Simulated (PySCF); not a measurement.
Compound: C₂H₅BrOSi.
Numbering: `[CH3:1][C:2](=[O:3])[SiH2:4][Br:5]` (hydrogens: H6, H7, H8 on C1; H9, H10 on Si4)

Geometry (PBE0-D3(BJ)/def2-SVP, Å), atoms numbered from 1 in this order:
```
atom  x, y, z in Å
C1    -1.4843   -0.2153    0.1300
C2    -0.1959   -0.3913   -0.6121
O3    -0.0996   -0.9762   -1.6675
Si4    1.4891    0.3054    0.0313
Br5    1.2439    1.4208    1.9521
H6    -2.3001   -0.7307   -0.3947
H7    -1.7102    0.8597    0.2250
H8    -1.3810   -0.5964    1.1594
H9     2.0331    1.2339   -0.9961
H10    2.4148   -0.8395    0.2475
```

All values: PBE0/pcSseg-1 and CAM-B3LYP/def2-SVPD (PySCF, non-relativistic), on one gas-phase PBE0-D3(BJ)/def2-SVP geometry that isn't relaxed in the solvent. The solvent is an IEF-PCM continuum (cavity from Bondi-type radii × 1.2). Only the electrostatic response of the medium enters. Spin–orbit coupling is left out although an atom past zinc is present.

Gas phase at PBE0/pcSseg-1: HOMO -7.24 eV, LUMO -1.50 eV, dipole 1.20 D.

Task: What does the continuum do to the energy, the frontier levels and the dipole at PBE0/pcSseg-1 in benzene and dimethylsulfoxide?

Result: 
```csv
solvent,ε,E(solvent) − E(gas) (kcal/mol),polarisation term (kcal/mol),distortion of the solute (kcal/mol),HOMO (eV),LUMO (eV),dipole (D)
benzene,2.271,-1.89,-2.02,0.13,-7.19,-1.42,1.35
dimethylsulfoxide,46.83,-4.14,-4.78,0.64,-7.17,-1.34,1.55
```

The polarisation term is half the interaction of the solute with the surface charges that it induces; the rest is the cost of distorting the solute's density. The sum is the electrostatic part of solvation alone. From benzene to dimethylsulfoxide the lowering changes by a factor 2.19, Onsager's factor (ε − 1)/(2ε + 1) by 2.11 and ε itself by 20.6.

Task: Which radius a makes the point-dipole formula ΔE = −[(ε − 1)/(2ε + 1)]·μ²/a³ give the value in dimethylsulfoxide, with the gas-phase dipole?

Result: μ = 0.473 au and |ΔE| = 0.00660 Eh give a = 1.35 Å; the farthest nucleus lies 2.71 Å from the centroid of the nuclei, so such a sphere wouldn't even hold the nuclei. The formula assumes a rigid point dipole at the centre of a sphere.

Task: Give the dipole vector in the frame of the coordinates (D, pointing from negative to positive charge), gas and dimethylsulfoxide.

Result: Gas (-0.70, 0.36, 0.91), solvent (-0.84, 0.50, 1.21). Its length changes by +29 % and its direction by 3°.

Task: Which Hirshfeld charges (PBE0/pcSseg-1) respond most in benzene (means over atoms taken as equivalent)?

Result: 
```csv
atoms,environment,gas (e),solvent (e),change
O3,carbonyl oxygen,-0.212,-0.229,-0.017
Br5,bromine bonded to Si,-0.114,-0.119,-0.005
Si4,SiH2 silicon,+0.313,+0.317,+0.004
C2,carbonyl carbon,+0.091,+0.094,+0.003
H6/H7/H8,methyl hydrogen,+0.055,+0.058,+0.003
H9/H10,Si–H hydrogen,-0.060,-0.058,+0.002
C1,methyl carbon next to a carbonyl,-0.123,-0.122,+0.001
```

Task: Which Mayer bond orders change most in benzene?

Result: 
```tsv
bond	length (Å)	gas	solvent	change
C2–O3	1.210	1.939	1.921	-0.018
Si4–Br5	2.235	0.910	0.898	-0.012
C1–C2	1.497	0.983	0.992	+0.009
C1–H7	1.103	0.935	0.932	-0.003
C1–H8	1.102	0.937	0.934	-0.003
C2–Si4	1.934	0.820	0.821	+0.001
C1–H6	1.098	0.950	0.949	-0.001
Si4–H9	1.488	0.936	0.937	+0.001
```

Task: How do the nuclear quadrupole coupling constants eQVzz/h respond in benzene?

Result: 
```csv
nucleus,Q (barn),gas (MHz),solvent (MHz),η gas,η solvent
17O at O3,-0.0256,11.87,11.72,0.58,0.54
79Br at Br5,0.313,344.43,341.50,0.05,0.04
```

Gas phase at CAM-B3LYP/def2-SVPD: HOMO -8.68 eV, LUMO -0.44 eV, dipole 1.38 D.

Task: What does the continuum do to the energy, the frontier levels and the dipole at CAM-B3LYP/def2-SVPD in benzene?

Result: 
```
solvent      ε  E(solvent) − E(gas) (kcal/mol)  polarisation term (kcal/mol)  distortion of the solute (kcal/mol)  HOMO (eV)  LUMO (eV)  dipole (D)
benzene  2.271                           -2.07                         -2.24                                 0.17      -8.64      -0.35        1.57
```

Task: How does the static polarisability (CAM-B3LYP/def2-SVPD, frozen core, with the continuum's full static response) change?

Result: 
```csv
medium,isotropic (au),principal values (au),⟨r²⟩ of the electrons (bohr²)
gas,75.8,"59.9, 76.3, 91.3",1064.1
benzene,86.6,"68.4, 86.7, 104.7",1064.6
```

The isotropic value in benzene is 1.14 times the gas-phase one; no cavity-field correction is applied. ⟨r²⟩ is taken about the centre of nuclear charge.

Wall times with 10 atoms in the input: PBE0/pcSseg-1 NMR shielding (3 runs), 36 to 62 s each; TDDFT CAM-B3LYP/def2-SVPD (2 runs), 59 s to 3.7 min each. They ran on one thread of Intel Xeon at 2.5 GHz. The times give a sense of scale, and aren't a controlled comparison. The hosts were shared with other jobs.
